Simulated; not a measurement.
The same group exchange along the group B, Al, Ga, In.

Gas-phase electronic energies from the program, PBE0-D4/def2-TZVP geometries. CCSD(T)/CBS adds triple-zeta CCSD(T) − MP2 to the extrapolated MP2 energy (def2 sets, frozen cores). This one scheme is used for every species. For Ga, Se outer-core shells are correlated without core-valence functions, which leaves a few kJ/mol of doubt a bond. Scalar relativity is left out up to krypton. Each species was taken in one conformer, which may not be the lowest.

Q: Order these by ΔE at CCSD(T)/CBS, lowest first. (An estimate is asked.)
A. `C[Se][Ga]([F])[F]` + `O[SiH2]F` → `C[Se][SiH](O)F` + `[F][GaH][F]`
B. `C[Se][Al]([F])[F]` + `O[SiH2]F` → `C[Se][SiH](O)F` + `[F][AlH][F]`
C. `C[Se]B(F)F` + `O[SiH2]F` → `C[Se][SiH](O)F` + `FBF`

A: C (-14.5 kJ/mol), A (+28.3 kJ/mol), B (+41.7 kJ/mol).

Largest T1 diagnostic: 0.015, for `[F][GaH][F]`.

Wall times of runs on species here: PBE0-D4/def2-TZVP vibrational analysis (7 runs), 9 s to 3 min each. They ran on 2 to 4 threads of Arm Neoverse V1 or Arm Neoverse V2 (where recorded). Some shared hosts; development build.
